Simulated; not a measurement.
Question: The francium ion Fr69+, 18 electrons, occupied as [Ar]. Calculated with a radial shooting solver on a logarithmic mesh with Libxc functionals: non-relativistic Kohn-Sham, BLYP, spin-polarised, spherical densities, point nucleus; relativity is left out, which matters for an element this heavy. Some entries of the table are withheld. Estimate them.

| orbital | occ. | eigenvalue (hartree) | r(max) (bohr) | <1/r> (bohr^-1) |
|---|---|---|---|---|
| 1s | 2 | (1) | 0.01154 | 86.45 |
| 2s | 2 | (2) | 0.06226 | 20.66 |
| 2p | 6 | -744.2033 | 0.04822 | 20.65 |
| 3s | 2 | -309.7421 | 0.1624 | 8.690 |
| 3p | 6 | -302.8736 | 0.1515 | 8.648 |
| 3d | 0 | -292.0972 | 0.1167 | 8.550 |
| 4s | 0 | -167.0119 | 0.3183 | 4.660 |

Answer: 
(1) 1s eigenvalue (hartree): -3491.796
(2) 2s eigenvalue (hartree): -761.4618

The run behind this needed 0.08 s of wall time on one thread (processor not recorded).
